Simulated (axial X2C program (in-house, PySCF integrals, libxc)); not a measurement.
# McCl: from the spin-free to the two-component result

Computed with an in-house all-electron X2C program for linear molecules (integrals from PySCF). Spin-free means the one-electron spin-free X2C Hamiltonian; two-component (2c) means X2C with spin–orbit coupling and atomic mean-field two-electron Coulomb and Gaunt terms, so the difference of the two also holds small scalar two-electron terms. Basis: Mc dyall-v2z [12s14p11d7f], Cl dyall-v2z [6s6p1d] (cores contracted in-house); Gaussian nuclei, density fitting, unrestricted open shells. Masses: Mc 290 u (mass number), Cl 34.969 u.

Spin-free state: M_S = 1, Λ = 0 (beyond evenly filled blocks: π+α, π-α); fragments Mc + Cl.

```csv
level,Re (Å),ωe (cm⁻¹),De (eV),μ (D)
PBE0,2.573,306.7,2.872,-4.51
PBE,2.593,296.5,3.131,-4.07
BHandHLYP,2.583,306.7,2.623,-4.84
```

Dipoles are positive if Cl is the positive end.

Two-component determinant lowest at the distance of the search:

Ω = 0 (closed shell); fragments Mc + Cl.

```tsv
level	Re (Å)	ωe (cm⁻¹)	De (eV)	μ (D)
PBE0	2.759	239.9	3.444	-7.37
PBE	2.773	233.5	3.618	-6.71
BHandHLYP	2.779	237.7	3.135	-7.90
```

Q: From the two tables, how do the constants change at the PBE0 level (2c against spin-free)?

A: At the PBE0 level Re rises by 0.186 Å and ωe decreases by 66.8 cm⁻¹; De is not compared, since the atomic limits differ or miss part of their spin–orbit lowering.

The state is a single determinant with fixed occupations, the lowest that a limited PBE0 search found. The closed shell is kept restricted, so the energy runs too high when the bond is stretched far. De is counted from the lowest determinant-based energies of the atoms at the same level, without counterpoise correction. In 2c an atomic determinant is not the ground J level, so De misses part of the atomic spin–orbit lowering. This holds for PBE0, PBE, BHandHLYP. Other states lie close and PBE0, whose exact exchange favours high spin, may order them wrongly; the determinant shown need not be the ground state. The nearest other spin-free determinant of the search, M_S = 0, Λ = 2, lies 0.72 eV up at the distance of the search. Without a current term, density functionals place determinants with orbital angular momentum somewhat too high. The 2c closed shell (π1/2)² is the Ω = 0⁺ component of the spin-free π² triplet, mixed with the ¹Σ⁺ state; no single spin-free determinant represents it.

Time and hardware: 6 timed runs behind this (inputs of 2 atoms) took 2.7 to 7.8 s of wall time each (median 5.2 s), on one thread of Intel Xeon at 2.3 GHz. The hosts were shared with other jobs.
